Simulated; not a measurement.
Coupled-cluster diagnostics for LaCp2(fmdMe) (C₁₃H₁₇LaN₂).

Geometry of the singlet (r2SCAN-D4/def2-SVP):

Cartesian coordinates in Å:
```
La -0.4511 0.0785 0.0340
C -0.9758 -2.5420 -0.9665
C -1.5240 -1.6702 -1.9433
C -2.6550 -1.0242 -1.3728
C -2.8080 -1.5019 -0.0433
C -1.7693 -2.4389 0.2073
H -0.1055 -3.1878 -1.0986
H -1.1558 -1.5404 -2.9636
H -3.3169 -0.3179 -1.8792
H -3.6040 -1.2214 0.6500
H -1.6248 -3.0068 1.1297
C 0.0864 2.7390 0.9140
C -0.4051 2.0742 2.0673
C -1.7838 1.7931 1.8600
C -2.1449 2.2908 0.5791
C -0.9883 2.8728 -0.0062
H 1.1071 3.0969 0.7659
H 0.1706 1.8429 2.9663
H -2.4594 1.3193 2.5761
H -3.1432 2.2579 0.1374
H -0.9413 3.3699 -0.9783
N 1.7521 -0.7865 0.8974
C 2.4986 -1.4192 1.9535
C 2.3852 -0.4137 -0.2066
N 1.7416 0.1780 -1.2038
C 2.4746 0.5572 -2.3836
H 2.4549 -0.8326 2.8896
H 3.5679 -1.5435 1.6910
H 2.0973 -2.4222 2.1876
H 3.4835 -0.6017 -0.2984
H 2.0927 0.0398 -3.2830
H 3.5533 0.3189 -2.2983
H 2.3905 1.6415 -2.5807
```

In the def2 sets La takes a core potential; there is no spin–orbit coupling. Correlated methods freeze 15 core orbitals; core or outer-core shells of La are correlated, in sets that lack core-valence functions.

Task: Estimate the CCSD(T) correlation energy, the shares of MP2 and (T), T1 and the reference's ⟨S²⟩ for: charge 0, singlet, own geometry in def2-SVP; and the rough time on 2 threads of AMD EPYC 7R13 on a shared host and a share (18 GiB) of an NVIDIA H100 80GB HBM3.

Result: 
```csv
state,basis,correlation (eV),MP2 share (%),(T) share (%),T1,⟨S²⟩ (pure),wall time,remarks
"charge 0, singlet, own geometry",def2-SVP,-67.595,92.3,4.1,0.012,0.00 (0.00),30 s,test for broken spin undecided
```
Customary marks for T1 are 0.02 (closed shells), 0.045 (open shells) and about 0.05 (3d metals). T1 stays under 0.02 throughout.
